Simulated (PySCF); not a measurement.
## Core levels of SMILES [H][Sn]([Br])([Br])[Br], Br$_{3}$HSn

Geometry:
```csv
atom,x (Å),y (Å),z (Å)
Sn1,0.003,-0.022,0.197
H2,-0.095,-0.041,1.898
Br3,2.350,-0.023,-0.565
Br4,-1.087,1.963,-0.783
Br5,-1.097,-1.987,-0.809
```

Calculated values (PySCF integrals, density fitting): core levels, PBE0/pcJ-1 (dyall-v2z on Br, dyall-v2z on Sn), isolated molecule, Gaussian nuclear model, structure from PBE0-D3(BJ)/def2-SVP.

Spinor energies are not binding energies: they lack relaxation and carry the functional's self-interaction error, while the splittings of deep shells compare well with spectra.

(1) List the spinor energies −ε of Sn1 between 25 eV and 9 keV with their spin–orbit splittings (spin–orbit X2C-1e with SNSO screening).

(2) List the spinor energies −ε of Br3 between 25 eV and 9 keV with their spin–orbit splittings (two-component X2C with spin–orbit coupling (screened-nuclear two-electron part)).

(3) What binding energies does ΔSCF with one localised hole give?

Answers

(1) 
| shell | −ε (eV) | splitting (eV) |
| --- | --- | --- |
| 2s | 4411.8 |  |
| 2p1/2 | 4117.8 | 230.22 |
| 2p3/2 | 3887.6 |  |
| 3s | 863.3 |  |
| 3p1/2 | 743.7 | 42.51 |
| 3p3/2 | 701.2 |  |
| 3d3/2 | 490.5 | 8.64 |
| 3d5/2 | 481.8 |  |
| 4s | 142.63 |  |
| 4p1/2 | 102.35 | 7.67 |
| 4p3/2 | 94.68 |  |
| 4d3/2 | 31.32 | 1.07 |
| 4d5/2 | 30.25 |  |

(2) 
| shell | −ε (eV) | splitting (eV) |
| --- | --- | --- |
| 2s | 1754.3 |  |
| 2p1/2 | 1578.0 | 47.35 |
| 2p3/2 | 1530.6 |  |
| 3s | 247.33 |  |
| 3p1/2 | 185.63 | 6.94 |
| 3p3/2 | 178.69 |  |
| 3d3/2 | 71.70 | 1.09 |
| 3d5/2 | 70.61 |  |

(3) 
| atom | line | binding energy (eV) | −ε less binding energy (eV) | partner line (eV) |
| --- | --- | --- | --- | --- |
| Sn1 | 3d5/2 | 492.15 | -10.31 | 3d3/2 500.80 |

−ε falls short of the binding energy where the functional's self-interaction lifts the orbital by more than relaxation lowers the ion. The partner line adds the orbital splitting. Absolute values are off by a few eV, shifts between compounds are better.

Timing: the PySCF run behind this (5 atoms in its input) took 15 min of wall time on one thread of Arm Neoverse N1, with a peak memory of 1.9 GiB. The host was shared with other jobs.
